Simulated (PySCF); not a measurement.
Isomers of C4H9O2P, one GFN2-xTB conformer each. Single-point energies are computed at PBE0/pcSseg-1 (PySCF, gas phase, no added dispersion term), electronic only.

Problem. Rank them by PBE0/pcSseg-1 energy, lowest first (kcal/mol).
A. `[CH2:1]=[C:2]([CH3:3])[P@@:4]([CH3:5])(=[O:6])[OH:7]` with C1–C2–P4–C5 -129°, C2–P4–O7–H -115°
B. `[CH3:1][CH2:2][PH:3][C:4](=[O:5])[O:6][CH3:7]` with C1–C2–P3–C4 84°, C2–P3–C4–O5 -32°, P3–C4–O6–C7 176°
C. `[CH3:1][P@@:2](=[O:3])([OH:4])[CH:5]1[CH2:6][CH2:7]1` with C1–P2–O4–H -125°, C1–P2–C5–C6 -83°
D. `[CH3:1][C:2](=[O:3])[CH2:4][P@H:5]([CH3:6])=[O:7]` with C1–C2–C4–P5 91°, C2–C4–P5–C6 69°
E. `[CH3:1][O:2]/[CH:3]=[P:4]\[CH2:5][O:6][CH3:7]` with C1–O2–C3–P4 180°, C3–P4–C5–O6 92°, P4–C5–O6–C7 69°

Solution. A (0.0), C (2.9), D (10.2), B (22.5), E (71.1).

As drawn, the lowest has an O–H bond, a P=O bond and a C=C bond outside aromatic rings, which the highest lacks. GFN2-xTB itself gives, in the same order: 2.9, 0.0, 11.8, 41.0, 76.1. GFN2-xTB puts C[P@@](=O)(O)C1CC1 lowest instead; measured from each level's own lowest isomer, the values differ by up to 18.5 kcal/mol (CCPC(=O)OC: 41.0 against 22.5).

Problem. Which frontier levels, dipoles and rotational constants go with these structures?

Solution. 
```
             SMILES  HOMO (eV, PBE0/pcSseg-1)  LUMO (eV)  dipole (D)      A, B, C (MHz)
C=C(C)[P@@](C)(=O)O                     -7.85      -0.41        2.82   2878, 1916, 1615
 C[P@@](=O)(O)C1CC1                     -7.70       1.02        2.83   3451, 1751, 1621
  CC(=O)C[P@H](C)=O                     -7.50      -0.80        3.14   3209, 1737, 1421
         CCPC(=O)OC                     -7.22      -0.05        1.57   4823, 1226, 1039
         CO/C=P\COC                     -6.39      -1.08        2.20  4014, 1159, 985.6
```

Time and hardware: 5 timed runs behind this (PBE0/pcSseg-1 NMR shielding; inputs of 16 atoms) took 21 to 93 s of wall time each (median 69 s), on one thread of Arm Neoverse V1 (where recorded). Some hosts were shared with other jobs.
